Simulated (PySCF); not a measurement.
**A series of derivatives of C#CC(C)=O**

Parent skeleton `[CH:1]#[C:2][C:3]([CH3:4])=[O:5]`; one hydrogen on atom 1 is replaced by X. Hydrogens on one atom are averaged.

- GFN2-xTB structure
- shielding tensors at PBE0/pcSseg-1 (GIAO)
- run in PySCF
- non-relativistic, equivalent nuclei averaged, one conformer, no solvent model

Referencing at the same level of theory: ¹³C (σ = 186.93 ppm), ¹H (σ = 31.72 ppm) against TMS; ¹⁷O (σ = 336.08 ppm) against H2O.

Parent (X = H): C1 86.1, C2 84.4, C3 187.6, C4 36.7, O5 712.9, H(C4) 2.37 ppm. Effects are Δδ = δ(X) − δ(H), positive for deshielding.

Question: Give Δδ (ppm) for X = ethynyl, CF=CF2, COCH3.

Answer: 
```
      X               SMILES    C1     C2    C3    C4     O5  H(C4)
ethynyl         C#CC#CC(C)=O  -2.5  -11.4  -0.2  +0.1   +9.4  +0.03
 CF=CF2  CC(=O)C#CC(F)=C(F)F  -4.9  +28.5  -3.0  -1.3  -23.4  +0.10
  COCH3      CC(=O)C#CC(C)=O  +5.7   +7.4  -0.8  -0.6   -8.6  +0.05
```

Question: Which position responds most, and to which substituents?

Answer: C2: from -11.4 ppm with ethynyl to +28.5 ppm with CF=CF2.

Unscaled 17O shifts of doubly bonded oxygen tend to come out too high, by tens of ppm or more. Experimental scales use liquid or dissolved standards, which lie at an offset from isolated H2O (liquid H2O: subtract about 36 ppm).

Timing: 4 timed runs behind this (PBE0/pcSseg-1 NMR shielding; inputs of 9 to 14 atoms) took 6 to 26 s of wall time each, on one thread of Arm Neoverse N1 or Arm Neoverse V1 (where recorded). Some hosts were shared with other jobs.
